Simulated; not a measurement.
## Nudged elastic band run: AlCl3FH4O2Ta

input.yaml

```yaml
crystal:
  periodic: [false, false, false]
  atoms:
    - { symbol: Ta, position_ang: [0.347979, -0.008606, 0.275521] }
    - { symbol: F, position_ang: [1.94495, 0.970394, 0.20564] }
    - { symbol: Cl, position_ang: [0.24145, 0.245195, 2.639299] }
    - { symbol: Cl, position_ang: [0.631665, -0.80132, -1.910716] }
    - { symbol: O, position_ang: [-0.913083, 1.320701, -0.076238] }
    - { symbol: H, position_ang: [-1.829853, 1.643102, -0.070365] }
    - { symbol: Cl, position_ang: [-1.766967, -1.610613, 0.38404] }
    - { symbol: O, position_ang: [1.10246, -1.911863, 0.834277] }
    - { symbol: Al, position_ang: [-0.179202, -3.298806, 0.573571] }
    - { symbol: H, position_ang: [-0.018074, -4.021864, -0.831362] }
    - { symbol: H, position_ang: [-0.329217, -4.018448, 1.990254] }
    - { symbol: H, position_ang: [1.41289, -1.902271, 1.764777] }
basis:
  gaussian: { orbitals: def2-SVP }
hamiltonian:
  xc: pbe
neb:
  order_check: false
  images: 5
  f_tol: 0.05
  max_iterations: 60
  final_atoms:
    - { symbol: Ta, position_ang: [0.20963884, 0.00771848, 0.38650706] }
    - { symbol: F, position_ang: [2.41794656, -0.92806748, 0.11793211] }
    - { symbol: Cl, position_ang: [1.21103249, 1.4973626, 1.84330641] }
    - { symbol: Cl, position_ang: [0.85608978, 0.98925139, -1.63347432] }
    - { symbol: O, position_ang: [-1.55557779, 0.54666597, 0.65250023] }
    - { symbol: H, position_ang: [-2.41906324, 0.20229159, 0.94166441] }
    - { symbol: Cl, position_ang: [-0.75562626, -1.90093704, -1.25383684] }
    - { symbol: O, position_ang: [0.3969387, -1.58809831, 1.34912196] }
    - { symbol: Al, position_ang: [-0.48876198, -3.10810452, 0.71413575] }
    - { symbol: H, position_ang: [0.56065667, -4.2861676, 0.47528343] }
    - { symbol: H, position_ang: [-1.9162716, -3.24667077, 1.41899556] }
    - { symbol: H, position_ang: [2.12799582, -1.57964331, 0.76656224] }
  initial_path:
    images:
      - { positions_ang: [[0.347979, -0.008606, 0.275521], [1.94495, 0.970394, 0.20564], [0.24145, 0.245195, 2.639299], [0.631665, -0.80132, -1.910716], [-0.913083, 1.320701, -0.076238], [-1.829853, 1.643102, -0.070365], [-1.766967, -1.610613, 0.38404], [1.10246, -1.911863, 0.834277], [-0.179202, -3.298806, 0.573571], [-0.018074, -4.021864, -0.831362], [-0.329217, -4.018448, 1.990254], [1.41289, -1.902271, 1.764777]] }
      - { positions_ang: [[0.23843725, -0.00399094, 0.18718583], [2.0610631, 0.65840364, 0.19513234], [0.10847284, 0.15476615, 2.58419201], [0.48650632, -0.52202337, -2.09145969], [-0.94601652, 1.46090974, -0.06463539], [-1.7370117, 1.70823856, 0.22203235], [-1.57234733, -1.79014912, 0.22162605], [0.96512353, -1.89573123, 0.95969599], [-0.11422694, -3.36552603, 0.72070232], [0.26129166, -4.21015201, -0.47484342], [-0.67941125, -3.96046885, 1.86692735], [1.57311702, -1.62867553, 1.45214228]] }
      - { positions_ang: [[0.1288955, 0.00062411, 0.09885065], [2.17717619, 0.34641327, 0.18462467], [-0.02450432, 0.0643373, 2.52908501], [0.34134765, -0.24272674, -2.27220338], [-0.97895003, 1.60111849, -0.05303279], [-1.64417039, 1.77337512, 0.51442969], [-1.37772765, -1.96968524, 0.05921209], [0.82778707, -1.87959947, 1.08511498], [-0.04925188, -3.43224606, 0.86783365], [0.54065733, -4.39844003, -0.11832484], [-1.0296055, -3.9024897, 1.7436007], [1.73334404, -1.35508007, 1.13950756]] }
      - { positions_ang: [[0.01935375, 0.00523917, 0.01051548], [2.29328929, 0.03442291, 0.17411701], [-0.15748147, -0.02609155, 2.47397802], [0.19618897, 0.03656989, -2.45294706], [-1.01188355, 1.74132723, -0.04143018], [-1.55132909, 1.83851169, 0.80682704], [-1.18310798, -2.14922136, -0.10320186], [0.6904506, -1.8634677, 1.21053398], [0.01572318, -3.49896609, 1.01496497], [0.82002299, -4.58672804, 0.23819374], [-1.37979976, -3.84451055, 1.62027404], [1.89357106, -1.0814846, 0.82687284]] }
      - { positions_ang: [[0.08278211, 0.00606561, 0.135846], [2.33484171, -0.28640722, 0.15538871], [0.29868985, 0.4817265, 2.26375415], [0.41615591, 0.35413039, -2.17978948], [-1.19311496, 1.34310681, 0.18987995], [-1.84057381, 1.29310499, 0.85177283], [-1.04061407, -2.06645992, -0.48674685], [0.5926133, -1.7716779, 1.25672997], [-0.15243854, -3.3686789, 0.91468856], [0.73356755, -4.48654122, 0.31722363], [-1.5586237, -3.64523063, 1.55318122], [1.97171264, -1.2475375, 0.80676931]] }
      - { positions_ang: [[0.14621048, 0.00689204, 0.26117653], [2.37639414, -0.60723735, 0.13666041], [0.75486117, 0.98954455, 2.05353028], [0.63612285, 0.67169089, -1.9066319], [-1.37434638, 0.94488639, 0.42119009], [-2.12981852, 0.74769829, 0.89671862], [-0.89812016, -1.98369848, -0.87029184], [0.494776, -1.67988811, 1.30292596], [-0.32060026, -3.23839171, 0.81441216], [0.64711211, -4.38635441, 0.39625353], [-1.73744765, -3.4459507, 1.48608839], [2.04985423, -1.41359041, 0.78666577]] }
      - { positions_ang: [[0.20963884, 0.00771848, 0.38650706], [2.41794656, -0.92806748, 0.11793211], [1.21103249, 1.4973626, 1.84330641], [0.85608978, 0.98925139, -1.63347432], [-1.55557779, 0.54666597, 0.65250023], [-2.41906324, 0.20229159, 0.94166441], [-0.75562626, -1.90093704, -1.25383684], [0.3969387, -1.58809831, 1.34912196], [-0.48876198, -3.10810452, 0.71413575], [0.56065667, -4.2861676, 0.47528343], [-1.9162716, -3.24667077, 1.41899556], [2.12799582, -1.57964331, 0.76656224]] }
```

Command:

```bash
$ dft run input.yaml --threads 4 --pin off --max-ram 5120MiB --backend cpu --events-out ev --progress --plain --runs-dir out
```

Output, in part (warnings, iteration lines):

```
NEB end point (image 0): max|allowed force component| = 1.974e-2 eV/Å (the criterion of neb.relax_end_points is 1.000e-2)
NEB end point (image 6): max|allowed force component| = 2.227e-2 eV/Å (the criterion of neb.relax_end_points is 1.000e-2)
NEB iter   1: max|band force component| = 9.516e0 eV/Å  barrier→ = 6.3856 eV  barrier← = 5.5527 eV  Δτ_max = 0.2000 Å  (284 SCF iters)
NEB iter   2: max|band force component| = 4.364e0 eV/Å  barrier→ = 4.1190 eV  barrier← = 3.2861 eV  Δτ_max = 0.1997 Å  (201 SCF iters)
NEB iter   3: max|band force component| = 3.036e0 eV/Å  barrier→ = 2.4902 eV  barrier← = 1.6573 eV  Δτ_max = 0.2000 Å  (196 SCF iters)
NEB iter   4: max|band force component| = 1.350e0 eV/Å  barrier→ = 1.5139 eV  barrier← = 0.6811 eV  Δτ_max = 0.1999 Å  (193 SCF iters)
NEB iter   5: max|band force component| = 3.580e0 eV/Å  barrier→ = 1.3215 eV  barrier← = 0.4887 eV  Δτ_max = 0.1018 Å  (187 SCF iters)
NEB iter   6: max|band force component| = 1.232e0 eV/Å  barrier→ = 1.2516 eV  barrier← = 0.4187 eV  Δτ_max = 0.1985 Å  (185 SCF iters)
NEB iter   7: max|band force component| = 6.272e-1 eV/Å  barrier→ = 1.0862 eV  barrier← = 0.2533 eV  Δτ_max = 0.1995 Å  (178 SCF iters)
NEB iter   8: max|band force component| = 3.291e0 eV/Å  barrier→ = 0.9400 eV  barrier← = 0.1071 eV  Δτ_max = 0.0999 Å  (178 SCF iters)
NEB iter   9: max|band force component| = 6.031e-1 eV/Å  barrier→ = 0.9229 eV  barrier← = 0.0900 eV  Δτ_max = 0.2000 Å  (176 SCF iters)
NEB iter  10: max|band force component| = 5.704e-1 eV/Å  barrier→ = 0.9169 eV  barrier← = 0.0841 eV  Δτ_max = 0.1981 Å  (189 SCF iters)
NEB iter  11: max|band force component| = 8.547e-1 eV/Å  barrier→ = 0.9161 eV  barrier← = 0.0833 eV  Δτ_max = 0.0996 Å  (185 SCF iters)
NEB iter  12: max|band force component| = 4.828e-1 eV/Å  barrier→ = 0.8968 eV  barrier← = 0.0640 eV  CI = image 5  Δτ_max = 0.1004 Å  (181 SCF iters)
NEB iter  13: max|band force component| = 3.214e-1 eV/Å  barrier→ = 0.8807 eV  barrier← = 0.0478 eV  CI = image 5  Δτ_max = 0.1008 Å  (184 SCF iters)
NEB iter  14: max|band force component| = 3.535e-1 eV/Å  barrier→ = 0.8738 eV  barrier← = 0.0409 eV  CI = image 5  Δτ_max = 0.0501 Å  (178 SCF iters)
NEB iter  15: max|band force component| = 2.575e-1 eV/Å  barrier→ = 0.8717 eV  barrier← = 0.0389 eV  CI = image 5  Δτ_max = 0.0501 Å  (166 SCF iters)
NEB iter  16: max|band force component| = 2.225e-1 eV/Å  barrier→ = 0.8708 eV  barrier← = 0.0379 eV  CI = image 5  Δτ_max = 0.1006 Å  (165 SCF iters)
NEB iter  17: max|band force component| = 2.008e-1 eV/Å  barrier→ = 0.8708 eV  barrier← = 0.0380 eV  CI = image 5  Δτ_max = 0.1006 Å  (163 SCF iters)
NEB iter  18: max|band force component| = 2.270e-1 eV/Å  barrier→ = 0.8709 eV  barrier← = 0.0381 eV  CI = image 5  Δτ_max = 0.0503 Å  (164 SCF iters)
NEB iter  19: max|band force component| = 2.130e-1 eV/Å  barrier→ = 0.8729 eV  barrier← = 0.0400 eV  CI = image 5  Δτ_max = 0.0502 Å  (164 SCF iters)
NEB iter  20: max|band force component| = 1.325e-1 eV/Å  barrier→ = 0.8741 eV  barrier← = 0.0413 eV  CI = image 5  Δτ_max = 0.0504 Å  (164 SCF iters)
NEB iter  21: max|band force component| = 1.181e-1 eV/Å  barrier→ = 0.8751 eV  barrier← = 0.0423 eV  CI = image 5  Δτ_max = 0.0251 Å  (167 SCF iters)
NEB iter  22: max|band force component| = 9.882e-2 eV/Å  barrier→ = 0.8732 eV  barrier← = 0.0403 eV  CI = image 5  Δτ_max = 0.0250 Å  (163 SCF iters)
NEB iter  23: max|band force component| = 1.072e-1 eV/Å  barrier→ = 0.8723 eV  barrier← = 0.0394 eV  CI = image 5  Δτ_max = 0.0502 Å  (163 SCF iters)
NEB iter  24: max|band force component| = 1.275e-1 eV/Å  barrier→ = 0.8697 eV  barrier← = 0.0369 eV  CI = image 5  Δτ_max = 0.0999 Å  (163 SCF iters)
NEB iter  25: max|band force component| = 1.520e-1 eV/Å  barrier→ = 0.8586 eV  barrier← = 0.0257 eV  CI = image 5  Δτ_max = 0.0993 Å  (167 SCF iters)
NEB iter  26: max|band force component| = 1.732e-1 eV/Å  barrier→ = 0.8392 eV  barrier← = 0.0064 eV  CI = image 5  Δτ_max = 0.0998 Å  (165 SCF iters)
NEB iter  27: max|band force component| = 2.412e-1 eV/Å  barrier→ = 0.8183 eV  barrier← = -0.0146 eV  CI = image 5  Δτ_max = 0.0501 Å  (162 SCF iters)
NEB iter  28: max|band force component| = 2.976e-1 eV/Å  barrier→ = 0.8063 eV  barrier← = -0.0265 eV  CI = image 5  Δτ_max = 0.0502 Å  (165 SCF iters)
NEB iter  29: max|band force component| = 3.524e-1 eV/Å  barrier→ = 0.7972 eV  barrier← = -0.0357 eV  CI = image 5  Δτ_max = 0.1002 Å  (164 SCF iters)
NEB iter  30: max|band force component| = 6.606e-1 eV/Å  barrier→ = 0.7621 eV  barrier← = -0.0708 eV  CI = image 5  Δτ_max = 0.1002 Å  (164 SCF iters)
NEB iter  31: max|band force component| = 9.211e-1 eV/Å  barrier→ = 0.7302 eV  barrier← = -0.1027 eV  CI = image 5  Δτ_max = 0.2000 Å  (163 SCF iters)
NEB iter  32: max|band force component| = 1.823e0 eV/Å  barrier→ = 0.6814 eV  barrier← = -0.1515 eV  CI = image 5  Δτ_max = 0.1994 Å  (177 SCF iters)
NEB iter  33: max|band force component| = 9.095e-1 eV/Å  barrier→ = 0.6315 eV  barrier← = -0.2014 eV  CI = image 5  Δτ_max = 0.0999 Å  (182 SCF iters)
NEB iter  34: max|band force component| = 8.349e-1 eV/Å  barrier→ = 0.5997 eV  barrier← = -0.2331 eV  CI = image 5  Δτ_max = 0.1324 Å  (166 SCF iters)
NEB iter  35: max|band force component| = 7.115e-1 eV/Å  barrier→ = 0.5652 eV  barrier← = -0.2676 eV  CI = image 5  Δτ_max = 0.2000 Å  (169 SCF iters)
NEB iter  36: max|band force component| = 4.508e-1 eV/Å  barrier→ = 0.5270 eV  barrier← = -0.3059 eV  CI = image 5  Δτ_max = 0.0878 Å  (181 SCF iters)
NEB iter  37: max|band force component| = 2.758e0 eV/Å  barrier→ = 0.5247 eV  barrier← = -0.3081 eV  CI = image 2  Δτ_max = 0.2000 Å  (171 SCF iters)
NEB iter  38: max|band force component| = 7.293e-1 eV/Å  barrier→ = 0.7805 eV  barrier← = -0.0523 eV  CI = image 5  Δτ_max = 0.1752 Å  (182 SCF iters)
NEB iter  39: max|band force component| = 2.676e0 eV/Å  barrier→ = 0.5300 eV  barrier← = -0.3028 eV  CI = image 2  Δτ_max = 0.1983 Å  (169 SCF iters)
NEB iter  40: max|band force component| = 6.605e-1 eV/Å  barrier→ = 0.6817 eV  barrier← = -0.1512 eV  CI = image 5  Δτ_max = 0.2000 Å  (175 SCF iters)
NEB iter  41: max|band force component| = 2.298e0 eV/Å  barrier→ = 0.5257 eV  barrier← = -0.3071 eV  CI = image 2  Δτ_max = 0.2000 Å  (175 SCF iters)
NEB iter  42: max|band force component| = 6.744e-1 eV/Å  barrier→ = 0.7731 eV  barrier← = -0.0597 eV  CI = image 5  Δτ_max = 0.2000 Å  (183 SCF iters)
NEB iter  43: max|band force component| = 3.016e0 eV/Å  barrier→ = 0.7428 eV  barrier← = -0.0901 eV  CI = image 5  Δτ_max = 0.1001 Å  (181 SCF iters)
NEB iter  44: max|band force component| = 2.216e0 eV/Å  barrier→ = 0.6483 eV  barrier← = -0.1845 eV  CI = image 5  Δτ_max = 0.1984 Å  (163 SCF iters)
NEB iter  45: max|band force component| = 1.039e0 eV/Å  barrier→ = 0.6001 eV  barrier← = -0.2327 eV  CI = image 5  Δτ_max = 0.1504 Å  (177 SCF iters)
NEB iter  46: max|band force component| = 1.057e0 eV/Å  barrier→ = 0.6315 eV  barrier← = -0.2014 eV  CI = image 5  Δτ_max = 0.0753 Å  (181 SCF iters)
NEB iter  47: max|band force component| = 8.734e-1 eV/Å  barrier→ = 0.5904 eV  barrier← = -0.2425 eV  CI = image 5  Δτ_max = 0.1499 Å  (165 SCF iters)
NEB iter  48: max|band force component| = 5.611e-1 eV/Å  barrier→ = 0.5696 eV  barrier← = -0.2632 eV  CI = image 5  Δτ_max = 0.1991 Å  (162 SCF iters)
NEB iter  49: max|band force component| = 3.787e-1 eV/Å  barrier→ = 0.5769 eV  barrier← = -0.2559 eV  CI = image 5  Δτ_max = 0.1982 Å  (164 SCF iters)
NEB iter  50: max|band force component| = 1.372e0 eV/Å  barrier→ = 0.6480 eV  barrier← = -0.1848 eV  CI = image 5  Δτ_max = 0.0993 Å  (172 SCF iters)
NEB iter  51: max|band force component| = 9.604e-1 eV/Å  barrier→ = 0.6779 eV  barrier← = -0.1549 eV  CI = image 5  Δτ_max = 0.2000 Å  (165 SCF iters)
NEB iter  52: max|band force component| = 1.433e0 eV/Å  barrier→ = 0.7656 eV  barrier← = -0.0673 eV  CI = image 5  Δτ_max = 0.1004 Å  (175 SCF iters)
NEB iter  53: max|band force component| = 8.995e-1 eV/Å  barrier→ = 0.8072 eV  barrier← = -0.0256 eV  CI = image 5  Δτ_max = 0.2000 Å  (178 SCF iters)
NEB iter  54: max|band force component| = 1.071e0 eV/Å  barrier→ = 0.8606 eV  barrier← = 0.0278 eV  CI = image 5  Δτ_max = 0.2000 Å  (182 SCF iters)
NEB iter  55: max|band force component| = 7.912e-1 eV/Å  barrier→ = 0.8691 eV  barrier← = 0.0362 eV  CI = image 5  Δτ_max = 0.1991 Å  (186 SCF iters)
NEB iter  56: max|band force component| = 1.776e-1 eV/Å  barrier→ = 0.8487 eV  barrier← = 0.0158 eV  CI = image 5  Δτ_max = 0.1998 Å  (182 SCF iters)
NEB iter  57: max|band force component| = 2.201e-1 eV/Å  barrier→ = 0.8422 eV  barrier← = 0.0093 eV  CI = image 5  Δτ_max = 0.1009 Å  (175 SCF iters)
NEB iter  58: max|band force component| = 1.740e-1 eV/Å  barrier→ = 0.8384 eV  barrier← = 0.0055 eV  CI = image 5  Δτ_max = 0.0997 Å  (172 SCF iters)
NEB iter  59: max|band force component| = 1.723e-1 eV/Å  barrier→ = 0.8381 eV  barrier← = 0.0052 eV  CI = image 5  Δτ_max = 0.0825 Å  (167 SCF iters)
NEB iter  60: max|band force component| = 1.182e-1 eV/Å  barrier→ = 0.8365 eV  barrier← = 0.0036 eV  CI = image 5  Δτ_max = 0.0609 Å  (166 SCF iters)
Error: NEB band did not converge after 60 iterations: max|band force component| = 1.18e-1 eV/Å (threshold 5.0e-2); raise `neb.max_iterations` in a new run, which can start from the last band evaluated (`neb.initial_path`, with `crystal.atoms` and `neb.final_atoms` set to its first and last images), …
```

It did not converge within its limit. The band didn't meet its force threshold, so its energies are provisional: the largest band force was still 0.12 eV/Å, and over the last iterations the top stayed at 0.84 eV. Neighbouring images lie up to 1.9 Å apart, so the band is torn or far too coarse. Inner images lie below an end point, which means an intermediate or an end that isn't the lowest structure nearby. The orbitals stay closed-shell, which can raise the energy where a bond breaks towards radicals; this wasn't checked here.

Final band (atoms are numbered from 1 in the order of the input):

| image | path coordinate (Å) | energy (kJ/mol) | O8–H12 (Å) | F2–H12 (Å) |
| --- | --- | --- | --- | --- |
| 0 | 0.00 | 0.0 | 0.98 | 3.31 |
| 1 | 1.93 | 30.5 | 0.98 | 2.84 |
| 2 | 3.86 | 42.1 | 0.98 | 2.73 |
| 3 | 5.80 | 5.7 | 0.98 | 2.86 |
| 4 | 7.73 | -7.1 | 0.98 | 2.23 |
| 5 | 9.66 | 80.7 | 2.03 | 0.95 |
| 6 | 10.26 | 80.4 | 1.83 | 0.96 |

Run time: 15 min on 4 threads of Arm Neoverse V2 (shared host), peak memory 0.29 GiB.
